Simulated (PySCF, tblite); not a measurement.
Isomers of C6H12AsP. Computed with GFN2-xTB (tblite): harmonic, unscaled wavenumbers at the GFN2-xTB geometry, gas phase. Errors from tens to a few hundred cm⁻¹ against measured bands are possible. One conformer each.

Electronic energies: PBE0-D3(BJ)/def2-SVP at its own geometries (PySCF, gas phase).

```tsv
SMILES	electronic energy, lowest = 0 (kJ/mol)
C#CCP(C)[As](C)C	163.0
C[As](C)P1CC=CC1	0.0
C[As](C)P1C=CCC1	0.1
```

How do GFN2-xTB zero-point energies change the relative energies?

| SMILES | ZPE (kJ/mol) | of it from modes above 1550 cm⁻¹ | electronic (kJ/mol) | with ZPE, lowest = 0 (kJ/mol) | lowest mode (cm⁻¹) | rings |
| --- | --- | --- | --- | --- | --- | --- |
| C[As](C)P1CC=CC1 | 418.7 | 223.9 | 0.0 | 0.0 | 33 | 1 |
| C[As](C)P1C=CCC1 | 420.4 | 223.9 | 0.1 | 1.8 | 31 | 1 |
| C#CCP(C)[As](C)C | 408.0 | 229.7 | 163.0 | 152.3 | 32 | 0 |

The zero-point energies span 12.4 kJ/mol, from `C#CCP(C)[As](C)C` to `C[As](C)P1C=CCC1`. The order is unchanged.

And how do the electronic energies of GFN2-xTB itself compare?

`C[As](C)P1CC=CC1` 1.9; `C[As](C)P1C=CCC1` 0.0; `C#CCP(C)[As](C)C` 148.4 kJ/mol, lowest = 0. Against the energies above, taken from the same isomer `C[As](C)P1CC=CC1`, the largest difference is 16.5 kJ/mol. The two levels were optimised apart and needn't hold the same conformer.

What do entropy and thermal enthalpy add at 298.15 K and 1 bar (rigid rotor, harmonic oscillator, one conformer each)?

```csv
SMILES,point group,symmetry number,S (J/(mol K)),H − H(0) (kJ/mol),ZPE + H − H(0) − TS (kJ/mol)
C[As](C)P1CC=CC1,Cs,1,443.1,32.19,318.8
C[As](C)P1C=CCC1,C1,1,442.9,32.09,320.5
C#CCP(C)[As](C)C,C1,1,486.0,37.56,300.7
```

Wall-clock times with 20 atoms in the input: PBE0-D3(BJ)/def2-SVP geometry optimisation in PySCF (3 runs), 2.2 to 2.4 min each. They ran on one thread of various Arm Neoverse and Intel Xeon processors. The times give a sense of scale. The hosts were shared, so the times are rough.
